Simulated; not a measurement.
Values are calculated unless marked as measured or tabulated.
Species: Sg57+. Configuration: [Kr] 4d10 4f3 (not the ground configuration). Level of theory: non-relativistic Kohn-Sham, BLYP, spin-polarised, spherical densities, point nucleus; open shells are filled with parallel spins first (spin-orbit coupling, left out, can overturn this in heavy ions); relativity is left out, which matters for an element this heavy (a radial shooting solver on a logarithmic mesh with Libxc functionals).

Radial electron density D(r) = 4 pi r^2 rho(r):

| r (bohr) | D(r) (e/bohr) | spin D(r) |
|---|---|---|
| 0.001499 | 17.74 | -0.000133 |
| 0.001936 | 26.98 | -0.000202 |
| 0.002501 | 39.95 | -0.000299 |
| 0.00323 | 57.15 | -0.000429 |
| 0.004173 | 78.21 | -0.000591 |
| 0.00539 | 101.2 | -0.000779 |
| 0.006963 | 122.1 | -0.000985 |
| 0.008995 | 135.6 | -0.00123 |
| 0.01162 | 138.0 | -0.00161 |
| 0.01501 | 132.2 | -0.00235 |
| 0.01939 | 130.4 | -0.00363 |
| 0.02504 | 146.5 | -0.00460 |
| 0.03209 | 178.0 | -0.000224 |
| 0.04146 | 201.6 | 0.0307 |
| 0.05355 | 193.8 | 0.165 |
| 0.06917 | 176.7 | 0.649 |
| 0.08936 | 185.9 | 2.09 |
| 0.1154 | 186.3 | 5.36 |
| 0.1491 | 134.4 | 10.4 |
| 0.1926 | 99.42 | 14.5 |
| 0.2488 | 109.7 | 13.2 |
| 0.3214 | 79.21 | 7.11 |
| 0.4151 | 24.54 | 1.96 |
| 0.5363 | 2.728 | 0.232 |
| 0.6927 | 0.08878 | 0.00941 |
| 0.8948 | 0.0006418 | 0.0000966 |

D(r) has 4 maxima, at r = 0.0108, 0.0442, 0.103, 0.251 bohr, and minima at 0.0179, 0.0720, 0.194 bohr, inside which lie 1.89, 11.59, 30.10 electrons.

Timing: the calculation behind this took 0.23 s (wall time) on one thread (processor not recorded).
